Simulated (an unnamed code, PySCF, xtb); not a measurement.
Energy difference 5 R1 + R2 → P1 + P2 + 2 P3 + 2 P4, each structure at its B3LYP-D3(BJ)/def2-TZVP stationary point, reached from a drawn start (curvature not checked).
P1: CH4 (SMILES C), charge 0, multiplicity 1.
R1, H2 (SMILES [H][H]) (charge 0, multiplicity 1):
```xyz
2

H      0.000     0.000     0.372
H      0.000     0.000    -0.372
```
P2: H2O (SMILES O), charge 0, multiplicity 1.
P3, HCl (SMILES Cl) (charge 0, multiplicity 1, Z-matrix in Å and degrees):
```
Cl
H 1 1.2820
```
P4: SiH4 (SMILES [SiH4]), charge 0, multiplicity 1.
R2, CH6Cl2OSi2 (SMILES C[Si](Cl)(Cl)O[SiH3]) (charge 0, multiplicity 1):
| atom | x (Å) | y (Å) | z (Å) |
|---|---|---|---|
| Si | -0.7212 | 0.1462 | 0.4645 |
| O | 0.7234 | -0.0538 | -0.2312 |
| Si | 2.3549 | 0.1067 | -0.0406 |
| C | -2.0751 | -0.3743 | -0.6722 |
| Cl | -0.9398 | 2.1281 | 0.9832 |
| Cl | -0.7789 | -0.9564 | 2.2040 |
| H | 2.8074 | -0.7227 | 1.0963 |
| H | 2.9889 | -0.3553 | -1.2918 |
| H | 2.6901 | 1.5251 | 0.2069 |
| H | -3.0473 | -0.2376 | -0.1985 |
| H | -1.9582 | -1.4270 | -0.9343 |
| H | -2.0443 | 0.2208 | -1.5863 |

P less R. No zero-point or thermal terms. One arrangement of each flexible species, with no search for the lowest.

Cores are frozen in the correlated methods. CBS: X⁻³ extrapolation of the correlation energy, Hartree–Fock from the larger set.

Run with the unnamed code with Gaussian orbitals; PySCF for the D3/D4 terms; xtb for the GFN methods. Each number belongs to the level named beside it.

The comparison value is 75.57 kcal/mol (MP2/CBS(cc-pV(T+d)Z, cc-pV(Q+d)Z) + ΔCCSD(T)/cc-pV(T+d)Z). It is a level with limits of its own, not the exact answer.

Task: Order these levels by how close they come to the comparison value for the reaction energy, closest first: HF/cc-pV(Q+d)Z, GFN2-xTB, PBE-D3(BJ)/def2-TZVPP, B97M-V/def2-TZVPP, PBE-D4/def2-TZVPP. Give each level's value less the comparison value.

Result: B97M-V/def2-TZVPP (-1.47 kcal/mol), PBE-D4/def2-TZVPP (-3.63 kcal/mol), PBE-D3(BJ)/def2-TZVPP (-4.89 kcal/mol), HF/cc-pV(Q+d)Z (-14.01 kcal/mol), GFN2-xTB (-44.81 kcal/mol)
